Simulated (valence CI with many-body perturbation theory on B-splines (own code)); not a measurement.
# Hyperfine factors and g values of Ts112+

Computed by relativistic CI+MBPT: three valence electrons over a frozen Dirac-Fock core [He], a basis of 11 s, 11 p, 10 d, 8 f, 5 g, 2 h functions for each j, with the one-electron correlation potential Σ1 (screened to all orders), the two-electron term Σ2, the three-electron term Σ3, Breit, model QED; selected single and double excitations, second order for the rest, scaled by the run's own slope (own B-spline code, finite nucleus).

The last digits are not significant, and no measured levels were compared; by estimate large intervals hold to a few tenths of a per cent, small ones and those within an open d or f shell to about a per cent. The start configuration was taken from a lighter ion of the sequence.

A/g_I is the dipole constant over the nuclear g factor μ/I (μ in nuclear magnetons, uniformly magnetised nucleus), B/Q the quadrupole constant per barn. Both hold the static response of the core; the bare values leave it out. Large factors of s and p1/2 electrons are usually good to 5 to 10 %; those of open d and f shells near neutrality can be off by tens of per cent, and small factors of p3/2, d and f electrons come from cancelling terms and can be off by a factor of two or in sign, in half-filled shells by more. B is blank for J = 1/2, where it vanishes, and for nearly pure S terms. Energies count from the lowest level.

Levels are named by their leading jj configuration (3d3/2^4 stands for four electrons in 3d with j = 3/2), which in mixed levels can hold well under half, so a name can repeat and another be missing. Letters in brackets count levels of one name in rising energy.

| Level | E (× 10³ cm⁻¹) | g | A/g_I (MHz) | A/g_I bare | B/Q (MHz/b) | B/Q bare |
| --- | --- | --- | --- | --- | --- | --- |
| (2s^2 2p1/2) J=1/2 | 0.00 | 0.503 | 1.70e+08 | 1.70e+08 |  |  |
| (2s 2p1/2^2) J=1/2 | 3440.6 | 1.859 | 3.71e+08 | 3.68e+08 |  |  |
| (2s^2 2p3/2) J=3/2 | 119110 | 1.237 | 3980000 | 4050000 | 9010000 | 9020000 |
| (2s 2p1/2 2p3/2) J=3/2 [a] | 120790 | 1.553 | 7.35e+07 | 7.27e+07 | 6860000 | 6870000 |
| (2s 2p1/2 2p3/2) J=5/2 | 121010 | 1.214 | 1.11e+08 | 1.11e+08 | 8550000 | 8560000 |
| (2s 2p1/2 2p3/2) J=3/2 [b] | 122380 | 0.906 | 5750000 | 6280000 | 4230000 | 4240000 |
| (2s 2p1/2 2p3/2) J=1/2 | 122450 | 1.274 | -1.75e+08 | -1.73e+08 |  |  |
| (2p1/2^2 2p3/2) J=3/2 | 125830 | 1.240 | 3750000 | 3960000 | 8850000 | 8860000 |
| (2s 2p3/2^2) J=5/2 | 240330 | 1.357 | 7.83e+07 | 7.77e+07 | 421000 | 421000 |
| (2s 2p3/2^2) J=1/2 | 242140 | 1.839 | 3.76e+08 | 3.72e+08 |  |  |
| (2s 2p3/2^2) J=3/2 | 242170 | 1.116 | -7.05e+07 | -6.96e+07 | -348000 | -348000 |
| (2p1/2 2p3/2^2) J=3/2 | 243980 | 1.384 | -2.98e+07 | -2.94e+07 | 176000 | 176000 |
| (2p1/2 2p3/2^2) J=5/2 | 244030 | 1.091 | 3.73e+07 | 3.74e+07 | -9070 | -9080 |
| (2p1/2 2p3/2^2) J=1/2 | 245080 | 0.503 | 1.71e+08 | 1.71e+08 |  |  |
| (2s^2 3s) J=1/2 | 287350 | 1.934 | 1.11e+08 | 1.11e+08 |  |  |
| (2s^2 3p1/2) J=1/2 | 288270 | 0.648 | 5.36e+07 | 5.36e+07 |  |  |
| (2s 2p1/2 3s) J=1/2 [a] | 288910 | 2.295 | 2.42e+08 | 2.40e+08 |  |  |
| (2s 2p1/2 3s) J=3/2 | 289090 | 1.431 | 2.18e+08 | 2.17e+08 | -293000 | -294000 |
| (2s 2p1/2 3p1/2) J=1/2 [a] | 289560 | 0.167 | 1.31e+07 | 1.41e+07 |  |  |
| (2s 2p1/2 3p1/2) J=3/2 | 289720 | 0.985 | 2.00e+08 | 1.98e+08 | -272000 | -272000 |
| (2s 2p1/2 3s) J=1/2 [b] | 289920 | 0.516 | 1.92e+08 | 1.91e+08 |  |  |
| (2s 2p1/2 3p1/2) J=1/2 [b] | 290950 | 1.807 | 3.80e+08 | 3.76e+08 |  |  |
| (2p1/2^2 3s) J=1/2 | 293090 | 1.938 | 1.11e+08 | 1.10e+08 |  |  |
| (2p1/2^2 3p1/2) J=1/2 | 293600 | 0.600 | 5.43e+07 | 5.43e+07 |  |  |
| (2s^2 3p3/2) J=3/2 | 323520 | 1.291 | 1320000 | 1350000 | 3110000 | 3120000 |
| (2s^2 3d3/2) J=3/2 | 324250 | 0.761 | 922000 | 932000 | 631000 | 633000 |
| (2s 2p1/2 3p3/2) J=3/2 [a] | 325030 | 1.413 | 2.26e+07 | 2.23e+07 | 3010000 | 3020000 |
| (2s 2p1/2 3p3/2) J=5/2 | 325240 | 1.246 | 1.10e+08 | 1.09e+08 | 2810000 | 2820000 |
| (2s 2p1/2 3p3/2) J=3/2 [b] | 325390 | 1.133 | 5.23e+07 | 5.22e+07 | 908000 | 908000 |
| (2s 2p1/2 3p3/2) J=1/2 | 325430 | 1.366 | -1.80e+08 | -1.79e+08 |  |  |
| (2s 2p1/2 3d3/2) J=3/2 [a] | 325670 | 0.592 | -2.04e+07 | -2.00e+07 | 588000 | 590000 |
| (2s 2p1/2 3d3/2) J=5/2 | 325880 | 0.926 | 1.10e+08 | 1.09e+08 | 341000 | 343000 |
| (2s 2p1/2 3d3/2) J=3/2 [b] | 326040 | 1.036 | 9.43e+07 | 9.33e+07 | 352000 | 353000 |
| (2s 2p1/2 3d3/2) J=1/2 | 326110 | 0.475 | -1.81e+08 | -1.80e+08 |  |  |
| (2p1/2^2 3p3/2) J=3/2 | 328960 | 1.290 | 1350000 | 1410000 | 3070000 | 3070000 |
| (2p1/2^2 3d3/2) J=3/2 | 329520 | 0.756 | 707000 | 706000 | 591000 | 593000 |
| (2s^2 3d5/2) J=5/2 | 331050 | 1.161 | 250000 | 249000 | 553000 | 555000 |
| (2s 2p1/2 3d5/2) J=5/2 [a] | 332450 | 1.286 | 2.18e+07 | 2.14e+07 | 548000 | 550000 |
| (2s 2p1/2 3d5/2) J=7/2 | 332680 | 1.166 | 7.83e+07 | 7.78e+07 | 262000 | 264000 |
| (2s 2p1/2 3d5/2) J=5/2 [b] | 332830 | 1.035 | 9990000 | 1.01e+07 | 627000 | 629000 |

Run time: the run behind this needed 1.9 min on one thread of Arm Neoverse V2. The host was shared with other jobs, which can slow a run.
